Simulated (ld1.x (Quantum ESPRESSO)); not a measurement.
Logarithmic derivatives: platinum (Pt), RRKJ

```
Element                 : Pt
Generator               : ld1.x (Quantum ESPRESSO) 7.5
Type                    : norm-conserving RRKJ (Kleinman–Bylander form)
Functional              : PBEsol
Relativity              : scalar-relativistic
Frozen core             : [Kr] 4d10
Valence charge          : 32
Reference configuration : 4f14 5s2 5p6 5d9 6s1 6p0
Partial waves           : 5s (bound): rc 1.60 bohr; 5p (bound): rc 1.30 bohr; 4f (bound): rc 0.50 bohr; 5d (bound): rc 1.90 bohr
Local potential         : the d channel
Core correction         : a·sin(br)/r model core, default radius (core density twice the valence density)
```

Occupied shells without a wave of their own: 6s. They enter only through the test configuration that unscreens the potential, and ld1.x also counts them in the model core charge.

The phase is arctan(r·u′/u) with u = r·R(r), unwrapped; energies in Ry, scanned from -9 to 5 Ry. A pole is an energy at which the radial function vanishes at the test radius. The pseudo phase is shifted by a multiple of π to meet the all-electron one at the reference energy, and phase errors are pseudo minus all-electron; the curves can meet again beyond the range given. Levels narrower than the energy grid can be missing from the lists of poles.

```
channel  radius (bohr)  reference energy (Ry)  poles, all-electron  poles, pseudo  unbroken range about the reference energy with phases within 0.05 rad  phase error 1 Ry above the reference energy (rad)
      s           2.04                  -7.49                -7.38          -7.38                                                             below -0.8                                             +0.001
      p           2.04                  -4.12                -3.80          -3.79                                                              below 0.8                                             +0.002
      d           2.04                  -0.45                 0.82           0.81                                                              below 4.8                                             -0.001
      f           2.04                  -5.16                -5.12          -5.12                                                              below 1.5                                             +0.000
```

A Bessel basis up to 400 Ry misses an occupied level by 2.91 Ry, so cutoffs were not judged. Note: ghost state, extra bound levels that the all-electron valence spectrum of the same l lacks: p at -341.5 eV (other channels not judged). The potential misses its own reference levels by up to 0.3 eV. ld1.x takes every shell without a wave as core, so the model core holds the 6s electrons as well and exchange and correlation see them twice. This cancels in the reference configuration, but the file is broken for other ones, and its errors say nothing about a proper core correction.

Phases in the s channel:

```json
{"E (Ry)": "-9.00", "all-electron": "1.368", "pseudo": "1.368"}
{"E (Ry)": "-8.52", "all-electron": "1.347", "pseudo": "1.348"}
{"E (Ry)": "-8.04", "all-electron": "1.296", "pseudo": "1.296"}
{"E (Ry)": "-7.56", "all-electron": "-0.763", "pseudo": "-0.763"}
{"E (Ry)": "-7.08", "all-electron": "-1.692", "pseudo": "-1.692"}
{"E (Ry)": "-6.60", "all-electron": "-1.740", "pseudo": "-1.739"}
{"E (Ry)": "-6.12", "all-electron": "-1.763", "pseudo": "-1.762"}
{"E (Ry)": "-5.64", "all-electron": "-1.780", "pseudo": "-1.780"}
{"E (Ry)": "-5.16", "all-electron": "-1.798", "pseudo": "-1.796"}
{"E (Ry)": "-4.68", "all-electron": "-1.815", "pseudo": "-1.814"}
{"E (Ry)": "-4.20", "all-electron": "-1.835", "pseudo": "-1.833"}
{"E (Ry)": "-3.72", "all-electron": "-1.859", "pseudo": "-1.856"}
{"E (Ry)": "-3.24", "all-electron": "-1.887", "pseudo": "-1.883"}
{"E (Ry)": "-2.76", "all-electron": "-1.923", "pseudo": "-1.917"}
{"E (Ry)": "-2.28", "all-electron": "-1.970", "pseudo": "-1.960"}
{"E (Ry)": "-1.80", "all-electron": "-2.035", "pseudo": "-2.020"}
{"E (Ry)": "-1.32", "all-electron": "-2.130", "pseudo": "-2.106"}
{"E (Ry)": "-0.84", "all-electron": "-2.282", "pseudo": "-2.238"}
{"E (Ry)": "-0.36", "all-electron": "-2.546", "pseudo": "-2.459"}
{"E (Ry)": "0.12", "all-electron": "-3.004", "pseudo": "-2.844"}
{"E (Ry)": "0.60", "all-electron": "-3.584", "pseudo": "-3.397"}
{"E (Ry)": "1.08", "all-electron": "-4.011", "pseudo": "-3.879"}
{"E (Ry)": "1.56", "all-electron": "-4.254", "pseudo": "-4.171"}
{"E (Ry)": "2.04", "all-electron": "-4.396", "pseudo": "-4.341"}
{"E (Ry)": "2.52", "all-electron": "-4.487", "pseudo": "-4.447"}
{"E (Ry)": "3.00", "all-electron": "-4.549", "pseudo": "-4.518"}
{"E (Ry)": "3.48", "all-electron": "-4.596", "pseudo": "-4.571"}
{"E (Ry)": "3.96", "all-electron": "-4.632", "pseudo": "-4.611"}
{"E (Ry)": "4.44", "all-electron": "-4.661", "pseudo": "-4.643"}
{"E (Ry)": "4.92", "all-electron": "-4.686", "pseudo": "-4.669"}
```

The run behind this needed 2.8 s of wall time on one thread (processor not recorded).
